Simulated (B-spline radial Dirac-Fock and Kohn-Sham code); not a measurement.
# X-ray scattering factor of Zr

System: the Zr atom, configuration [Kr] 4d4 (an excited configuration).

Input file task.json (cfg lists n, l and occupation; rrms is the nuclear radius in fm):

```json
{"items": [{
  "Z": 40,
  "q": 0,
  "cfg": [[1, 0, 2], [2, 0, 2], [2, 1, 6], [3, 0, 2], [3, 1, 6], [3, 2, 10], [4, 0, 2], [4, 1, 6], [4, 2, 4]],
  "A": 90,
  "rrms": 4.2694,
  "do": ["scatter"],
  "s": [0.0, 0.05, 0.1, 0.15, 0.2, 0.25, 0.3, 0.35, 0.4, 0.45, 0.5, 0.6, 0.7, 0.8, 0.9, 1.0, 1.1, 1.2, 1.4, 1.6, 1.8, 2.0, 2.5, 3.0, 3.5, 4.0, 5.0, 6.0],
  "pz": [0, 0.1, 0.2, 0.3, 0.4, 0.5, 0.6, 0.8, 1.0, 1.2, 1.4, 1.6, 1.8, 2.0, 2.5, 3.0, 4.0, 5.0, 7.0, 10.0, 15.0, 20.0, 30.0, 40.0, 60.0, 100.0],
  "hv_scatter": [2000, 5000, 17479.3, 20000, 30000, 200000, 500000, 1000000]
}]}
```

Run with: `python xray_run.py task.json out`

Model: Dirac-Fock orbitals of the configuration average with a finite nucleus. Program: a radial finite-basis atomic code. f₀ is the Fourier transform of the spherical electron density, S the Waller-Hartree incoherent function, and s = sin θ/λ.

```tsv
s (Å⁻¹)	f₀	S
0	40.000	0.000
0.05	38.992	1.376
0.1	36.697	3.764
0.15	34.076	5.824
0.2	31.516	7.663
0.25	29.144	9.412
0.3	27.017	11.079
0.35	25.150	12.647
0.4	23.531	14.096
0.45	22.120	15.411
0.5	20.875	16.592
0.6	18.713	18.605
0.7	16.797	20.301
0.8	15.022	21.815
0.9	13.379	23.203
1	11.895	24.483
1.1	10.596	25.659
1.2	9.492	26.736
1.4	7.838	28.607
1.6	6.766	30.141
1.8	6.065	31.395
2	5.562	32.430
2.5	4.590	34.373
3	3.706	35.728
3.5	2.933	36.684
4	2.334	37.354
5	1.620	38.178
6	1.291	38.667
```

f₀ starts at the number of electrons, 40, and has fallen to half at s ≈ 0.54 Å⁻¹. The sum of ⟨r²⟩ over the electrons is 59.56 bohr². It fixes the forward electron scattering factor, f_e(0) = (a₀/3)Σ⟨r²⟩ = 10.506 Å.

Values without a named source are computed, but for edge energies of neutral atoms, which are taken from tables.
